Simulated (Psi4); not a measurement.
Input for Psi4:
```
memory 2 GB

molecule {
-1 1
  C    -1.12756485   -0.86254640   -0.00779438
  C    -0.07437412    0.29509857   -0.23654507
  C     1.33993498   -0.41286726   -0.22263065
  O    -0.18679928    1.30115493    0.57799842
  H    -0.98941245   -1.28728552    0.98628130
  H    -1.02648925   -1.65506640   -0.75421189
  H    -2.13317199   -0.44792335   -0.06537123
  H    -0.22350034    0.57876120   -1.35559147
  H     1.52767070   -0.82857028    0.76712799
  H     1.39943842   -1.21296341   -0.96542862
  H     2.11188314    0.32569888   -0.43497280
}

set basis sto-3g
set freeze_core true
set mp2_type conv
set scf_type pk
set puream true
set d_convergence 1e-8

energy('ccsd(t)')
print_variables()
```

Estimate the number of basis functions that CCSD(T)/STO-3G in Psi4 returns for this input.

27

Predict the total energy from CCSD(T)/STO-3G.

-190.1269 Eh

Estimate the coupled-cluster correlation energy (without the perturbative part) that CCSD(T)/STO-3G returns for this input.

-0.2436 Eh

Give the MP2 correlation energy at the level CCSD(T)/STO-3G.

-0.1882 Eh

A gas-phase anion may not be bound at this level; its values then depend on the basis.
